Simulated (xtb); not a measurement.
xtb input (GFN2-xTB):

```bash
xtb mol.xyz --gfn 2 --sp --chrg 1 --uhf 0
```
mol.xyz:
```
3

La     0.27970784     0.03648198    -0.04906368
F     -1.23843632     1.13600453    -0.92472141
F     -0.53304669    -1.36705710     1.23545805
```

Output:

```
           -------------------------------------------------
          |                Calculation Setup                |
           -------------------------------------------------

           -------------------------------------------------
          |                 G F N 2 - x T B                 |
           -------------------------------------------------

        Reference                      10.1021/acs.jctc.8b01176
      * Hamiltonian:
        H0-scaling (s, p, d)           1.850000    2.230000    2.230000
        zeta-weighting                 0.500000
      * Dispersion:
        s8                             2.700000
        a1                             0.520000
        a2                             5.000000
        s9                             5.000000
      * Repulsion:
        kExp                           1.500000    1.000000
        rExp                           1.000000
      * Coulomb:
        alpha                          2.000000
        third order                    shell-resolved
        anisotropic                    true
        a3                             3.000000
        a5                             4.000000
        cn-shift                       1.200000
        cn-exp                         4.000000
        max-rad                        5.000000

          ...................................................
          :                      SETUP                      :
          :.................................................:
          :  # basis functions                  18          :
          :  # atomic orbitals                  17          :
          :  # shells                            7          :
          :  # electrons                        16          :
          :  max. iterations                   250          :
          :  Hamiltonian                  GFN2-xTB          :
          :  restarted?                      false          :
          :  GBSA solvation                  false          :
          :  PC potential                    false          :
          :  electronic temp.          300.0000000     K    :
          :  accuracy                    1.0000000          :
          :  -> integral cutoff          0.2500000E+02      :
          :  -> integral neglect         0.1000000E-07      :
          :  -> SCF convergence          0.1000000E-05 Eh   :
          :  -> wf. convergence          0.1000000E-03 e    :
          :  Broyden damping             0.4000000          :
          :  net charge                          1          :
          :  unpaired electrons                  0          :
          ...................................................

 iter      E             dE          RMSdq      gap      omega  full diag
   1     13.1224870  0.131225E+02  0.798E+01    2.44       0.0  T
   2     -8.9500927 -0.220726E+02  0.380E+01   35.96       1.0  T
   3     -9.2239514 -0.273859E+00  0.259E+01   20.09       1.0  T
   4     -9.2417340 -0.177827E-01  0.254E+01   19.40       1.0  T
   5     -9.3713898 -0.129656E+00  0.264E+01   15.28       1.0  T
   6     15.5537054  0.249251E+02  0.848E+01    3.83       1.0  T
   7     15.3324343 -0.221271E+00  0.838E+01    3.75       1.0  T
   8     -9.4700728 -0.248025E+02  0.209E+01   12.50       1.0  T
   9     -9.7099124 -0.239840E+00  0.168E+01    7.91       1.0  T
  10     -9.6977053  0.122071E-01  0.170E+01    8.11       1.0  T
  11     -9.6976997  0.553549E-05  0.170E+01    8.11       1.0  T
  12    -10.2097294 -0.512030E+00  0.671E+00    2.06       1.0  T
  13    -10.1982560  0.114734E-01  0.637E+00    1.48       1.0  T
  14    -10.1920118  0.624420E-02  0.665E+00    1.42       1.0  T
  15    -10.1636143  0.283976E-01  0.738E+00    1.23       1.0  T
  16    -10.1369557  0.266586E-01  0.812E+00    1.11       1.0  T
  17    -10.1045764  0.323793E-01  0.890E+00    1.00       1.0  T
  18    -10.0921898  0.123865E-01  0.916E+00    0.96       1.0  T
  19    -10.0826527  0.953714E-02  0.930E+00    0.93       1.0  T
  20    -10.1639716 -0.813189E-01  0.673E+00    1.26       1.0  T
  21    -10.2006200 -0.366485E-01  0.434E+00    1.55       1.0  T
  22    -10.2145764 -0.139564E-01  0.284E+00    1.78       1.0  T
  23    -10.2170423 -0.246587E-02  0.165E+00    2.00       1.0  T
  24    -10.2173590 -0.316712E-03  0.146E+00    1.95       1.0  T
  25    -10.2168495  0.509542E-03  0.154E+00    1.89       1.0  T
  26    -10.2160571  0.792380E-03  0.161E+00    1.86       1.0  T
  27    -10.2160594 -0.226707E-05  0.153E+00    1.86       1.0  T
  28    -10.2164898 -0.430438E-03  0.101E+00    1.88       1.0  T
  29    -10.2173706 -0.880798E-03  0.255E-01    1.95       1.0  T
  30    -10.2173899 -0.192577E-04  0.109E-01    1.95       1.0  T
  31    -10.2174050 -0.151447E-04  0.266E-02    1.96       2.2  T
  32    -10.2174049  0.115117E-06  0.165E-02    1.96       3.5  T
  33    -10.2174050 -0.157492E-06  0.344E-03    1.96      16.8  T
  34    -10.2174050  0.169622E-07  0.352E-03    1.96      16.4  T
  35    -10.2174050 -0.160237E-07  0.131E-03    1.96      44.0  T
  36    -10.2174050 -0.169913E-08  0.148E-03    1.96      39.0  T
  37    -10.2174050 -0.163350E-08  0.512E-04    1.96     112.8  T
  38    -10.2174050 -0.343515E-09  0.635E-05    1.96     909.7  T

   *** convergence criteria satisfied after 38 iterations ***

         #    Occupation            Energy/Eh            Energy/eV
      -------------------------------------------------------------
         1        2.0000           -1.1522971             -31.3556
         2        2.0000           -1.1254190             -30.6242
         3        2.0000           -0.8389963             -22.8303
         4        2.0000           -0.7867174             -21.4077
         5        2.0000           -0.7815011             -21.2657
         6        2.0000           -0.7794839             -21.2108
         7        2.0000           -0.7785322             -21.1849
         8        2.0000           -0.7766781             -21.1345 (HOMO)
         9                         -0.7046615             -19.1748 (LUMO)
        10                         -0.6401201             -17.4186
        11                         -0.6395287             -17.4025
        12                         -0.6374142             -17.3449
        13                         -0.6266798             -17.0528
       ...                                ...                  ...
        17                         -0.0279723              -0.7612
      -------------------------------------------------------------
                  HL-Gap            0.0720167 Eh            1.9597 eV
             Fermi-level           -0.7406698 Eh          -20.1547 eV

 SCC (total)                   0 d,  0 h,  0 min,  0.003 sec
 SCC setup                      ...        0 min,  0.000 sec (  1.841%)
 Dispersion                     ...        0 min,  0.000 sec (  0.510%)
 classical contributions        ...        0 min,  0.000 sec (  0.354%)
 integral evaluation            ...        0 min,  0.000 sec (  8.809%)
 iterations                     ...        0 min,  0.002 sec ( 77.058%)
 molecular gradient             ...        0 min,  0.000 sec (  9.642%)
 printout                       ...        0 min,  0.000 sec (  1.515%)

         :::::::::::::::::::::::::::::::::::::::::::::::::::::
         ::                     SUMMARY                     ::
         :::::::::::::::::::::::::::::::::::::::::::::::::::::
         :: total energy             -10.211445098793 Eh    ::
         :: gradient norm              0.047033346247 Eh/a0 ::
         :: HOMO-LUMO gap              1.959673157974 eV    ::
         ::.................................................::
         :: SCC energy               -10.217405038728 Eh    ::
         :: -> isotropic ES            0.156835642635 Eh    ::
         :: -> anisotropic ES          0.005881314914 Eh    ::
         :: -> anisotropic XC         -0.015262389825 Eh    ::
         :: -> dispersion             -0.001049184559 Eh    ::
         :: repulsion energy           0.005959939935 Eh    ::
         :: add. restraining           0.000000000000 Eh    ::
         :: total charge               1.000000000000 e     ::
         :::::::::::::::::::::::::::::::::::::::::::::::::::::

           -------------------------------------------------
          |                Property Printout                |
           -------------------------------------------------

    * Orbital Energies and Occupations

         #    Occupation            Energy/Eh            Energy/eV
      -------------------------------------------------------------
         1        2.0000           -1.1522971             -31.3556
         2        2.0000           -1.1254190             -30.6242
         3        2.0000           -0.8389963             -22.8303
         4        2.0000           -0.7867174             -21.4077
         5        2.0000           -0.7815011             -21.2657
         6        2.0000           -0.7794839             -21.2108
         7        2.0000           -0.7785322             -21.1849
         8        2.0000           -0.7766781             -21.1345 (HOMO)
         9                         -0.7046615             -19.1748 (LUMO)
        10                         -0.6401201             -17.4186
        11                         -0.6395287             -17.4025
        12                         -0.6374142             -17.3449
        13                         -0.6266798             -17.0528
        14                         -0.6193702             -16.8539
        15                         -0.3235238              -8.8035
        16                         -0.1145444              -3.1169
        17                         -0.0279723              -0.7612
      -------------------------------------------------------------
                  HL-Gap            0.0720167 Eh            1.9597 eV
             Fermi-level           -0.7406698 Eh          -20.1547 eV

     #   Z          covCN         q      C6AA      α(0)
     1  57 La       1.232     1.075  1785.769   160.901
     2   9 F        0.616    -0.038     9.721     3.678
     3   9 F        0.616    -0.038     9.721     3.678

 Mol. C6AA /au·bohr⁶  :       2211.476124
 Mol. C8AA /au·bohr⁸  :     495100.737142
 Mol. α(0) /au        :        168.257744

Wiberg/Mayer (AO) data.
largest (>0.10) Wiberg bond orders for each atom

 ---------------------------------------------------------------------------
     #   Z sym  total        # sym  WBO       # sym  WBO       # sym  WBO
 ---------------------------------------------------------------------------
     1  57 La   2.282 --     2 F    1.141     3 F    1.141
     2   9 F    1.437 --     1 La   1.141     3 F    0.296
     3   9 F    1.437 --     1 La   1.141     2 F    0.296
 ---------------------------------------------------------------------------

Topologies differ in total number of bonds
Writing topology from bond orders to xtbtopo.mol

molecular dipole:
                 x           y           z       tot (Debye)
 q only:        0.695       0.091      -0.122
   full:        1.415       0.185      -0.248       3.682
molecular quadrupole (traceless):
                xx          xy          yy          xz          yz          zz
 q only:        0.421       0.196      -0.292      -0.177       0.543      -0.129
  q+dip:        0.606       0.458      -0.543      -0.356       1.664      -0.063
   full:        0.367       1.080      -0.886      -0.675       5.031       0.518

           -------------------------------------------------
          | TOTAL ENERGY              -10.211445098793 Eh   |
          | GRADIENT NORM               0.047033346247 Eh/α |
          | HOMO-LUMO GAP               1.959673157974 eV   |
           -------------------------------------------------

------------------------------------------------------------------------
Note: The following floating-point exceptions are signalling: IEEE_UNDERFLOW_FLAG IEEE_DENORMAL
normal termination of xtb
------------------------------------------------------------------------
 total:
 SCF:
```

The spin state was set by rule; other spins were not relaxed.
